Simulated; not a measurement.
An input meant for SnHMe2Et (C₄H₁₂Sn) (charge 0, singlet).

```yaml
crystal:
  periodic: [false, false, false]
  atoms:
    - {symbol: Sn, position_ang: [0.015357, 0.608049, 0.282236]}
    - {symbol: H, position_ang: [-0.093036, 0.946143, 2.134859]}
    - {symbol: C, position_ang: [2.196293, 0.458141, -0.093656]}
    - {symbol: H, position_ang: [2.821467, 1.288343, 0.270780]}
    - {symbol: H, position_ang: [2.240675, 0.164906, -1.368881]}
    - {symbol: H, position_ang: [2.536736, -0.347381, 0.455596]}
    - {symbol: C, position_ang: [-0.495397, 2.433997, -0.702406]}
    - {symbol: H, position_ang: [-1.775061, 2.631777, -0.248422]}
    - {symbol: H, position_ang: [-0.582997, 2.360566, -1.995429]}
    - {symbol: H, position_ang: [-0.228457, 3.272670, -0.409351]}
    - {symbol: C, position_ang: [-1.100766, -1.107446, -0.177653]}
    - {symbol: C, position_ang: [-0.457752, -2.427828, 0.594423]}
    - {symbol: H, position_ang: [-1.055790, -1.230005, -1.265997]}
    - {symbol: H, position_ang: [-2.173840, -0.860400, 0.030538]}
    - {symbol: H, position_ang: [-1.214245, -3.211844, 0.162300]}
    - {symbol: H, position_ang: [0.406289, -2.556425, 0.233295]}
    - {symbol: H, position_ang: [-0.728018, -2.272440, 1.487742]}
basis:
  gaussian: {orbitals: def2-SVPD}
hamiltonian: {xc: {name: PBE0}, dispersion: d4}
scf: {lower_state_search: full}
relax: {f_tol: 0.001, max_steps: 3}
output: {forces: true}
```

```sh
$ dft run in.yaml --threads 2 --pin off --events-out ev --progress --plain --max-ram 32768MiB --backend cuda --devices 0, --max-vram 18GiB
```

Output, abridged:

```
Functional definition: PBE0
1859 factors; their error is unknown
mean field evaluation 1: about -10148.8147 eV, gradient 7.2e1 eV
mean field evaluation 2: about -10141.2802 eV, gradient 8.5e1 eV
mean field evaluation 4: about -10161.9860 eV, gradient 3.7e0 eV
mean field evaluation 8: about -10162.0220 eV, gradient 6.5e-2 eV
mean field evaluation 16: about -10162.0643 eV, gradient 1.1e-4 eV
mean field -10162.06432920 eV, -373.4489760035 hartree, gradient 3.4e-5 eV, S^2 0.000000; 0 other end points of the search recorded, 0 dependent functions left out
reference -10162.06437921 eV, -373.4489778412 hartree; 29, 29 occupied and 179, 179 virtual orbitals, 1859 factors
relax step   1: F+E_penalty+E_count = -10162.36504942 eV  Δ(F+E_penalty+E_count) = +0.000e0 eV  max|allowed force component| = 9.702e0 eV/Å  Δτ_max = 0.0000 Å  (30 SCF iters, accepted)
1859 factors; their error is unknown
mean field -10166.21491543 eV, -373.6015072340 hartree, gradient 1.1e-5 eV, S^2 0.000000; 0 other end points of the search recorded, 0 dependent functions left out
reference -10166.21496383 eV, -373.6015090127 hartree; 29, 29 occupied and 179, 179 virtual orbitals, 1859 factors
relax step   2: F+E_penalty+E_count = -10166.50710248 eV  Δ(F+E_penalty+E_count) = -4.142e0 eV  max|allowed force component| = 3.064e0 eV/Å  Δτ_max = 0.1952 Å  (33 SCF iters, accepted)
1859 factors; their error is unknown
mean field evaluation 32: about -10166.8038 eV, gradient 1.5e-3 eV
mean field -10166.80378057 eV, -373.6231476287 hartree, gradient 1.5e-5 eV, S^2 0.000000; 0 other end points of the search recorded, 0 dependent functions left out
reference -10166.80382882 eV, -373.6231494021 hartree; 29, 29 occupied and 179, 179 virtual orbitals, 1859 factors
relax step   3: F+E_penalty+E_count = -10167.09908529 eV  Δ(F+E_penalty+E_count) = -5.920e-1 eV  max|allowed force component| = 3.689e-1 eV/Å  Δτ_max = 0.1753 Å  (28 SCF iters, accepted)
Error: geometry relaxation did not converge after 3 steps: max|allowed force component| = 3.69e-1 eV/Å (threshold 1.0e-3). Raise `relax.max_steps` over both its present limit and 3, loosen `relax.f_tol`, or start from a geometry closer to equilibrium. Where this run's directory can be resumed (`checkpoint.write`), a resume goes on for up to `relax.max_steps` more
```

Q: What is wrong with this run?

A: The relaxation is allowed too few steps for its threshold. The SCF steps converged, but the relaxation ran out of steps.

The run behind this (17 atoms in its input) lasted 9.5 s of wall time on one NVIDIA H100 GPU, with 2 threads of AMD EPYC 7R13. The host and GPU were shared, and the program was a development build.
